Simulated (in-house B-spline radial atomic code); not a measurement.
Radial electron density of the mendelevium ion Md⁵⁺, [Rn] 5f10. Method: scalar-relativistic (X2C) PBE, spin-polarised, spherical fractional occupations, Fermi nucleus of rms radius 5.89206 fm. Calculated with an all-electron radial atomic-structure program (B-spline basis).

One-electron X2C: radii and densities carry no picture-change correction, so inner-shell <1/r> comes out high (for 1s by about 2 % at Z = 33, 5 % at 54, 10 % at 75, 30 % at 118) and <r> low.

Columns: r (bohr), 4πr²n(r) (electrons per bohr), bar.

```
0.000198    11.69 ###
0.000246    15.07 ###
0.000305    19.18 ####
0.000378     24.2 #####
 0.00047    30.41 #######
0.000583    37.84 ########
0.000723    46.74 ##########
0.000898    57.34 ############
 0.00111    69.39 ###############
 0.00138    83.46 ##################
 0.00172    99.21 #####################
 0.00213    115.4 #########################
 0.00264    131.7 ############################
 0.00328    146.8 ################################
 0.00407    158.7 ##################################
 0.00505    165.5 ####################################
 0.00626    165.6 ####################################
 0.00777    158.8 ##################################
 0.00965    146.9 ################################
   0.012    134.8 #############################
  0.0149    130.1 ############################
  0.0184    138.9 ##############################
  0.0229    162.5 ###################################
  0.0284    190.3 #########################################
  0.0352    204.9 ############################################
  0.0437    194.5 ##########################################
  0.0543    169.6 ####################################
  0.0673    160.5 ##################################
  0.0836    181.2 #######################################
   0.104    200.1 ###########################################
   0.129    177.3 ######################################
    0.16    136.4 #############################
   0.198    132.1 ############################
   0.246    149.8 ################################
   0.305    128.9 ############################
   0.379    79.35 #################
    0.47     55.2 ############
   0.583    53.36 ###########
   0.724    44.89 ##########
   0.898    30.81 #######
    1.11    20.66 ####
    1.38    12.91 ###
    1.72    6.147 #
    2.13    2.003 
    2.64   0.3983 
    3.28  0.04202 
    4.07  0.00206 
    5.05 4.147e-05
```

On this grid the curve has 4 maxima, near 0.00626, 0.0352, 0.104, 0.246 bohr.

The 6p up radial function P(r) = rR(r), positive near the nucleus:

```json
{"r (bohr)": "0.000305", "P": "0.001254"}
{"r (bohr)": "0.00047", "P": "0.00217"}
{"r (bohr)": "0.000723", "P": "0.003768"}
{"r (bohr)": "0.00111", "P": "0.006605"}
{"r (bohr)": "0.00172", "P": "0.01186"}
{"r (bohr)": "0.00264", "P": "0.02116"}
{"r (bohr)": "0.00407", "P": "0.03783"}
{"r (bohr)": "0.00626", "P": "0.06597"}
{"r (bohr)": "0.00965", "P": "0.1098"}
{"r (bohr)": "0.0149", "P": "0.1658"}
{"r (bohr)": "0.0229", "P": "0.2061"}
{"r (bohr)": "0.0352", "P": "0.1654"}
{"r (bohr)": "0.0543", "P": "-0.02456"}
{"r (bohr)": "0.0836", "P": "-0.2532"}
{"r (bohr)": "0.129", "P": "-0.1387"}
{"r (bohr)": "0.198", "P": "0.3119"}
{"r (bohr)": "0.305", "P": "0.1593"}
{"r (bohr)": "0.47", "P": "-0.5164"}
{"r (bohr)": "0.724", "P": "-0.05181"}
{"r (bohr)": "1.11", "P": "0.9115"}
{"r (bohr)": "1.72", "P": "0.7931"}
{"r (bohr)": "2.64", "P": "0.2204"}
{"r (bohr)": "4.07", "P": "0.0155"}
```

A run of the calculation behind this took 0.24 s of wall time on one thread (processor not recorded).
